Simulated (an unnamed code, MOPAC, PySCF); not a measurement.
System: C2HO2, charge 1, multiplicity 1. SMILES: O=C=C=[OH+]
Coordinates optimised at B3LYP-D3(BJ)/def2-TZVP (unnamed code):
```xyz
5

O     -1.7066     0.0056    -0.0485
C     -0.6254    -0.5096     0.2480
C      0.7317     0.1845    -0.0763
O      1.8519     0.1288    -0.0174
H     -1.7995     0.8759    -0.5030
```
Charge +1, spin multiplicity 1.

Unscaled harmonic wavenumbers (cm⁻¹) in rising order, each level at the stationary point that it reaches from this structure (no distance between atoms moves by over 0.3 Å); the order of modes can differ between levels, and a negative number is imaginary. B3LYP-D3(BJ)/def2-TZVP (PySCF, at the structure above): 216, 253, 316, 576, 785, 1106, 1624, 2217, 3494.

AM1 (MOPAC): 261, 269, 577, 756, 796, 1109, 1874, 2351, 3107. Zero-point energy 15.9 against 15.1 kcal/mol; where all levels lie over 400 cm⁻¹, the wavenumbers are on average 1.072 times those of B3LYP-D3(BJ)/def2-TZVP.

PM3 (MOPAC): 250, 295, 534, 675, 755, 1003, 1799, 2353, 3650. Zero-point energy 16.2 against 15.1 kcal/mol; where all levels lie over 400 cm⁻¹, the wavenumbers are on average 1.043 times those of B3LYP-D3(BJ)/def2-TZVP.

B3LYP/6-31G* (unnamed code): 162, 202, 302, 564, 762, 1070, 1639, 2220, 3466. Zero-point energy 14.8 against 15.1 kcal/mol; where all levels lie over 400 cm⁻¹, the wavenumbers are on average 0.987 times those of B3LYP-D3(BJ)/def2-TZVP.
